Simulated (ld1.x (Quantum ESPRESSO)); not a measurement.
**Configuration tests for Sm (TM)**

| Item | Value |
| --- | --- |
| Element | samarium (Sm) |
| Generator | ld1.x (Quantum ESPRESSO) 7.5 |
| Type | norm-conserving Troullier–Martins (Kleinman–Bylander form) |
| Functional | PBE |
| Relativity | scalar-relativistic |
| Frozen core | [Kr] 4d10 |
| Valence charge | 16 |
| Reference configuration | 4f5 5s2 5p6 5d0 6s0 6p0 (charge +3) |
| Partial waves | 5p (bound): rc 2.25 bohr; 5d (bound, empty): rc 3.10 bohr; 4f (bound): rc 1.60 bohr; 5s (bound): rc 2.15 bohr |
| Local potential | the s channel |
| Core correction | a·sin(br)/r model core inside 1.25 bohr |

Energies are relative to the spin-unpolarised reference configuration 4f5 5s2 5p6 5d0 6s0 6p0; without spin polarisation the order of configurations can differ from experiment. Not all tests gave a result: 3 of 7 tests not solved or not reliable. Left out of the table: 4f6 5s2 5p6 5d0 6s2 6p0 (pseudo-atom not self-consistent, printed error -2070 eV); 4f6 5s2 5p6 5d0 6s0 6p0 (solver errors, printed error +131 meV); 4f6 5s2 5p6 5d0.5 6s1.5 6p0 (pseudo-atom not self-consistent, printed error -2072 eV).

| valence configuration | charge | ΔE all-electron (eV) | error AE − PS (meV) |
| --- | --- | --- | --- |
| 4f6 5s2 5p6 5d0 6s1 6p0 | +1 | -34.932 | +869 |
| 4f6 5s2 5p6 5d0 6s0 6p1 | +1 | -31.801 | +137 |
| 4f6 5s2 5p6 5d0 6s1 6p1 | 0 | -38.437 | +720 |
| 4f6 5s1 5p6 5d0 6s2 6p0 | +1 | 7.842 | +2512 |

Levels in the configuration 4f6 5s2 5p6 5d0 6s0 6p1:

```csv
level,all-electron (eV),pseudo (eV)
4f,-9.770,-10.019
5s,-50.675,-50.449
5p,-30.593,-30.540
6p,-5.966,-5.967
```

The run behind this took 5.3 s of wall time on one thread (processor not recorded).
